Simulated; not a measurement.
One change: `[CH3][In]([NH2])[O][SiH3]` becomes `[CH3][In]([NH2])[TeH]`.

PBE0-D4/def2-TZVP geometries, multiplicity 1. Each molecule was computed in one conformer, which needn't be the lowest.

Elements past krypton have def2 core potentials.

```csv
property,`[CH3][In]([NH2])[O][SiH3]`
size of the dipole moment (ωB97M-V/def2-TZVPP) / D,3.58
size of the dipole moment (PBE/def2-TZVPP) / D,3.54
LUMO energy (ωB97M-V/def2-TZVPP) / eV,0.61
HOMO–LUMO gap (PBE/def2-TZVPP) / eV,4.18
LUMO energy (PBE/def2-TZVPP) / eV,-1.73
LUMO energy (B3LYP/def2-TZVPP) / eV,-1.20
```

Q: What does the change do to each property? (Estimate.)

A: the program gave:
```json
{"property": "size of the dipole moment (ωB97M-V/def2-TZVPP) / D", "`[CH3][In]([NH2])[TeH]`": "1.97", "shift": "-1.61"}
{"property": "size of the dipole moment (PBE/def2-TZVPP) / D", "`[CH3][In]([NH2])[TeH]`": "1.86", "shift": "-1.68"}
{"property": "LUMO energy (ωB97M-V/def2-TZVPP) / eV", "`[CH3][In]([NH2])[TeH]`": "0.70", "shift": "0.09"}
{"property": "HOMO–LUMO gap (PBE/def2-TZVPP) / eV", "`[CH3][In]([NH2])[TeH]`": "3.70", "shift": "-0.48"}
{"property": "LUMO energy (PBE/def2-TZVPP) / eV", "`[CH3][In]([NH2])[TeH]`": "-1.58", "shift": "0.15"}
{"property": "LUMO energy (B3LYP/def2-TZVPP) / eV", "`[CH3][In]([NH2])[TeH]`": "-1.08", "shift": "0.12"}
```

With PBE0 the HOMO rises by 0.93 eV and the LUMO rises by 0.08 eV, so the gap narrows by about 0.85 eV. PBE moves the HOMO by 0.62 eV and ωB97M-V by 1.24 eV. Dipoles are sizes alone; their direction can turn.

B3LYP here is the variant with VWN-RPA as its local correlation; programs differ in this.

Spin–orbit coupling is left out; it splits and shifts lone-pair levels of the heavy atoms by tenths of an eV.

Positive LUMOs are unbound, so they and the gaps depend on the basis.

Wall-clock times of runs on species here (10 to 13 atoms): PBE0-D4/def2-TZVPP single point (2 runs), 1.7 to 9 s each on 2 threads, plus one NVIDIA H100 GPU for one of the runs; PBE0-D4/def2-TZVP vibrational analysis (2 runs), 72 s to 2.3 min each on one NVIDIA H100 GPU, with 2 threads. The processor was AMD EPYC 7R13. The hosts and some GPUs were shared, so the times are rough. The program was a development build.
